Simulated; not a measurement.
Exchange energies: the exact (Fock) value of the Kohn-Sham orbitals and density-functional approximations, in hartree. Species: B4+ 1s1; At25+ [Kr] 4d10 4f14; Te4+ [Kr] 4d10 5s2; Mg [Ne] 3s2; As [Ar] 3d10 4s2 4p3. All-electron calculation, non-relativistic Kohn-Sham, exchange-only B88, spin-polarised, spherical densities, point nucleus. Program: a radial shooting solver on a logarithmic mesh with Libxc functionals. Every spin shell is full or empty, so the densities are truly spherical. Functionals are evaluated on that one density, not self-consistently.

[
 {"functional": "exact", "B4+": "-1.55772", "At25+": "-358.063", "Te4+": "-167.576", "Mg": "-15.9426", "As": "-81.3525"},
 {"functional": "LDA", "B4+": "-1.3366", "At25+": "-343.60", "Te4+": "-159.53", "Mg": "-14.586", "As": "-76.792"},
 {"functional": "PBE", "B4+": "-1.5263", "At25+": "-356.30", "Te4+": "-166.87", "Mg": "-15.886", "As": "-81.123"},
 {"functional": "PBEsol", "B4+": "-1.4600", "At25+": "-351.05", "Te4+": "-163.82", "Mg": "-15.374", "As": "-79.342"},
 {"functional": "revPBE", "B4+": "-1.5491", "At25+": "-356.74", "Te4+": "-167.10", "Mg": "-15.966", "As": "-81.285"},
 {"functional": "PW91", "B4+": "-1.5310", "At25+": "-357.65", "Te4+": "-167.57", "Mg": "-15.952", "As": "-81.477"},
 {"functional": "PW86", "B4+": "-1.5535", "At25+": "-356.15", "Te4+": "-167.24", "Mg": "-16.078", "As": "-81.537"},
 {"functional": "WC", "B4+": "-1.4958", "At25+": "-355.19", "Te4+": "-166.15", "Mg": "-15.690", "As": "-80.639"},
 {"functional": "SOGGA", "B4+": "-1.4565", "At25+": "-351.01", "Te4+": "-163.80", "Mg": "-15.366", "As": "-79.327"},
 {"functional": "B86b", "B4+": "-1.5411", "At25+": "-357.54", "Te4+": "-167.57", "Mg": "-15.993", "As": "-81.522"},
 {"functional": "G96", "B4+": "-1.5522", "At25+": "-359.27", "Te4+": "-168.17", "Mg": "-15.975", "As": "-81.712"},
 {"functional": "TPSS", "B4+": "-1.5583", "At25+": "-356.07", "Te4+": "-167.08", "Mg": "-16.018", "As": "-81.401"},
 {"functional": "revTPSS", "B4+": "-1.5582", "At25+": "-354.39", "Te4+": "-166.03", "Mg": "-15.919", "As": "-80.814"},
 {"functional": "r2SCAN", "B4+": "-1.5583", "At25+": "-356.97", "Te4+": "-167.39", "Mg": "-15.967", "As": "-81.415"},
 {"functional": "Tao-Mo", "B4+": "-1.5586", "At25+": "-354.57", "Te4+": "-166.22", "Mg": "-15.975", "As": "-80.935"},
 {"functional": "MVS", "B4+": "-1.5584", "At25+": "-357.93", "Te4+": "-167.69", "Mg": "-15.927", "As": "-81.447"}
]

Timing: 5 timed runs behind this needed 0.03 to 0.15 s of wall time each (median 0.14 s), on one thread (processor not recorded).
